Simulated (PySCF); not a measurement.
Ga(F)(Me)2(OH2) (C2H8FGaO), SMILES O.[CH3][Ga]([CH3])[F] (of its parts, which are bonded in the computed structure), neutral, multiplicity 1.

The structure is a stationary point at PBE-D3(BJ)/def2-SVP.

Level of theory: PBE-D3(BJ)/def2-SVP run with PySCF.

Frequencies are harmonic and unscaled.

**Question.** Estimate the vibrational spectrum. (Estimate from the structure and the level; the computed values follow.)

**Answer.** 
```csv
mode,ν (cm⁻¹),IR (km/mol),moving atoms (share of kinetic energy)
1,49,0.0,H 98 %
2,63,0.0,H 97 %
3,119,1.9,"O 41 %, C 25 %, H 23 %"
4,138,2.2,"C 50 %, H 33 %, Ga 10 %"
5,146,0.2,"C 33 %, H 28 %, Ga 27 %, O 11 %"
6,173,9.9,"F 46 %, C 21 %, H 18 %, Ga 15 %"
7,241,63.6,"F 44 %, O 24 %, Ga 22 %, H 9 %"
8,267,3.6,"O 74 %, F 9 %, Ga 8 %"
9,405,72.8,H 94 %
10,521,0.5,"C 69 %, H 22 %"
11,540,125.7,"H 82 %, C 9 %, O 8 %"
12,562,76.3,"F 72 %, Ga 17 %"
13,593,42.9,"C 51 %, H 25 %, Ga 24 %"
14,661,13.0,"H 82 %, C 16 %"
15,681,53.1,"H 79 %, C 17 %"
16,714,31.7,"H 76 %, C 20 %"
17,738,76.0,"H 78 %, C 20 %"
18,882,213.0,H 90 %
19,1170,7.3,"H 80 %, C 20 %"
20,1172,10.3,"H 80 %, C 20 %"
21,1378,1.1,H 95 %
22,1381,0.2,H 95 %
23,1385,2.9,H 96 %
24,1389,3.7,H 96 %
25,1581,45.2,H 94 %
26,2975,6.5,H 97 %
27,2982,3.7,H 97 %
28,3076,4.9,"H 91 %, C 9 %"
29,3082,7.7,"H 91 %, C 9 %"
30,3084,5.1,"H 91 %, C 9 %"
31,3093,5.0,"H 91 %, C 9 %"
32,3260,222.6,H 95 %
33,3721,66.6,H 94 %
```
